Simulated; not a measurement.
All-electron atom: the nitrogen ion N2+ in [He] 2s1 2p2 (not the ground configuration).

All-electron calculation, scalar-relativistic Kohn-Sham, r2SCAN, spin-polarised, spherical densities, finite nucleus; open shells are filled with parallel spins first; meta-GGA in the generalised Kohn-Sham scheme; Fermi nuclear charge, rms radius 2.5582 fm. Program: a radial shooting solver on a logarithmic mesh with Libxc functionals.

Energy parts (hartree):
total: -52.72529
kinetic: 52.70274
electron-nucleus: -118.03337
Hartree: 18.57671
exchange-correlation: -5.97137

Orbitals (lengths in bohr, moments of r in powers of bohr; r(90%) holds 90 % of the orbital's charge):
\begin{tabular}{lrrrr}
orbital & occ. & eigenvalue (hartree) & <r^4> & r(90%) \\ \hline
1s up & 1 & -15.73098 & 0.01346 & 0.411 \\
1s down & 1 & -15.62860 & 0.01288 & 0.409 \\
2s up & 1 & -1.94017 & 4.341 & 1.79 \\
2p up & 2 & -1.47062 & 4.834 & 1.84 \\
\end{tabular}

The highest occupied level is 2p up at -40.018 eV. Summed over all electrons, <r^2> = 4.810 bohr^2, which gives a Langevin (diamagnetic) susceptibility term of -3.81 x 10^-6 cm^3/mol. Spin moment in Bohr magnetons: 3. The electron density at the nucleus is 208.1 e/bohr^3 (large components only). The density falls to 0.001 e/bohr^3 at r = 2.67 bohr. The spin density at the nucleus is 6.650 e/bohr^3 (1s -0.330, 2s 6.981).

Run time: the run behind this needed 0.12 s of wall time on one thread (processor not recorded).
